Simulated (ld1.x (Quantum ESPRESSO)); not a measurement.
Am (Z = 95), TM semilocal: configuration errors across variants

Am, norm-conserving Troullier–Martins (semilocal form), made with ld1.x (Quantum ESPRESSO) 7.5 (LDA (PZ), scalar-relativistic). Core [Xe] 4f14 5d10 5f6, reference 6s2 6p6 6d1.5 7s1.5 7p0. Waves: 6p (bound): rc 2.90 bohr; 6d (bound): rc 3.70 bohr; 6s (bound): rc 2.40 bohr. Local part: the s channel. Core correction: none.

Occupied shells without a wave of their own: 7s. They enter only through the test configuration that unscreens the potential.

All-electron excitation energies from the reference (eV): (1) 6s2 6p6 6d1 7s2 7p0 -1.199; (2) 6s2 6p6 6d1 7s1 7p0 6.074; (3) 6s2 6p6 6d1 7s0 7p0 19.028; (4) 6s2 6p6 6d0 7s2 7p0 4.286.

In the semilocal form every listed channel keeps its own potential, so the choice of the local channel does not act on these tests. It acts once the file is put into the separable form.

A semilocal file is local in each channel, so a ghost entry of none says nothing of the separable form that plane-wave codes build from it.

For the base: The 7s level has no wave, so the channel is fitted at the deeper level alone: the likely source of the large errors.

On the changes marked as counting shells twice: ld1.x takes every shell without a wave as core, so the model core holds the marked electrons as well and exchange and correlation see them twice. This cancels in the reference configuration, but the file is broken for other ones, and its errors say nothing about a proper core correction.

Tests that are not counted but printed errors over 1 eV. “base”: 6s2 6p6 6d0 7s2 7p1 (solver errors, printed error -703 eV); 6s2 6p6 6d1 7s0 7p2 (solver errors, printed error -26.9 eV); 1 more. “wave 6d (bound): rc 3.70 bohr becomes 6d (bound): rc 3.24 bohr”: 6s2 6p6 6d0 7s2 7p1 (solver errors, printed error -836 eV); 6s2 6p6 6d1 7s0 7p2 (solver errors, printed error -30.5 eV); 1 more. “all radii scaled by about 0.86 (s 2.06, p 2.50, d 3.18 bohr)”: 6s2 6p6 6d1 7s2 7p0 (solver errors, printed error -862 eV); 6s2 6p6 6d0 7s2 7p1 (solver errors, printed error -817 eV); 2 more. “core correction a·sin(br)/r model core inside 2.36 bohr (7s counted twice)”: 6s2 6p6 6d1 7s0 7p2 (solver errors, printed error -13.5 eV); 6s2 6p6 6d1 7s0 7p1 (solver errors, printed error -7.6 eV). “wave 6d (bound): rc 3.70 bohr becomes 6d (bound): rc 3.18 bohr”: 6s2 6p6 6d0 7s2 7p1 (solver errors, printed error -43.5 eV); 6s2 6p6 6d1 7s0 7p2 (solver errors, printed error -30.5 eV); 1 more.

4 further variants failed, have other tests or another functional or relativity, and are left out.

A true bound ghost makes a file unfit for plane-wave use even where its test errors are small: the radial tests pick states by their node count and pass the ghost by. Where a test does run into it, the solver fails or the error is huge.

The file “base” misses its own reference levels by 2.2 eV. The file “wave 6d (bound): rc 3.70 bohr becomes 6d (bound): rc 3.24 bohr” misses its own reference levels by 2.2 eV. The file “all radii scaled by about 0.86 (s 2.06, p 2.50, d 3.18 bohr)” misses its own reference levels by 1.0 eV. The file “type RRKJ, which also changes the form from semilocal to separable; local potential the d channel; rho0 0.01” misses its own reference levels by 1.0 eV. The file “core correction a·sin(br)/r model core inside 2.36 bohr (7s counted twice)” misses its own reference levels by 2.2 eV. The file “wave 6d (bound): rc 3.70 bohr becomes 6d (bound): rc 3.18 bohr” misses its own reference levels by 2.2 eV.

Errors AE − PS in meV (a dash: test not solved or not reliable):

```csv
change,(1),(2),(3),(4),bound ghosts
base,+1295,-1141,-5122,+2158,none
wave 6d (bound): rc 3.70 bohr becomes 6d (bound): rc 3.24 bohr,+1297,-1140,-5120,+2161,none
"all radii scaled by about 0.86 (s 2.06, p 2.50, d 3.18 bohr)",–,-688,-2621,+639,none
"type RRKJ, which also changes the form from semilocal to separable; local potential the d channel; rho0 0.01",+504,-677,-2674,+647,none
core correction a·sin(br)/r model core inside 2.36 bohr (7s counted twice),+1292,-1254,-5543,+2043,s (extra level of the local part)
wave 6d (bound): rc 3.70 bohr becomes 6d (bound): rc 3.18 bohr,+1297,-1140,-5120,+2161,none
```

Question: Give the same row for: wave 6p (bound): rc 2.90 bohr becomes 6p (bound): rc 2.36 bohr.

Answer: +1294, -1138, -5123, +2160; bound ghosts: none. Not counted: 6s2 6p6 6d0 7s2 7p1 (solver errors, printed error -808 eV); 6s2 6p6 6d1 7s0 7p2 (solver errors, printed error -13.1 eV); 1 more.

Timing: 7 timed runs behind this needed 3.6 to 4.4 s of wall time each (median 3.9 s), on one thread (processor not recorded).
